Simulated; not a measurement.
The same ligand exchange along the group Mg, Zn, Cd.

Isolated molecules relaxed with PBE0-D4/def2-TZVP; ΔE leaves out vibrations. CCSD(T)/CBS is the MP2 limit (def2-TZVPP, def2-QZVPP) plus CCSD(T) − MP2 in def2-TZVPP, frozen cores. This one scheme is used for every species. DFT in def2-TZVPP. Elements past krypton have def2 core potentials. For Cd, Mg outer-core shells are correlated without core-valence functions, which leaves a few kJ/mol of doubt a bond. Scalar relativity is left out up to krypton. Each species was taken in one conformer, which may not be the lowest.

```
                                      reaction  CCSD(T)/CBS(def2) (kcal/mol)
`C[O][Mg][OH]` + NH₃ → `[NH2][Mg][OH]` + CH₃OH                          15.0
`C[O][Zn][OH]` + NH₃ → `[NH2][Zn][OH]` + CH₃OH                             ?
`C[O][Cd][OH]` + NH₃ → `[NH2][Cd][OH]` + CH₃OH                           1.0
```

(1) Fill in the missing values. (An estimate is asked.)

Largest T1 diagnostic: 0.017, for `C[O][Zn][OH]`.

Answers

(1) Computed: `C[O][Zn][OH]` + NH₃ → `[NH2][Zn][OH]` + CH₃OH: +3.0 kcal/mol.

Wall times of runs on species here (4 to 8 atoms): PBE0-D4/def2-TZVPP single point (8 runs), 0.46 to 2.3 s each; PBE0-D4/def2-TZVP vibrational analysis (8 runs), 7.5 to 81 s each. They ran on 2 to 4 threads of various AMD EPYC and Arm Neoverse processors (where recorded). Some hosts were shared, so the times are rough. The program was a development build.
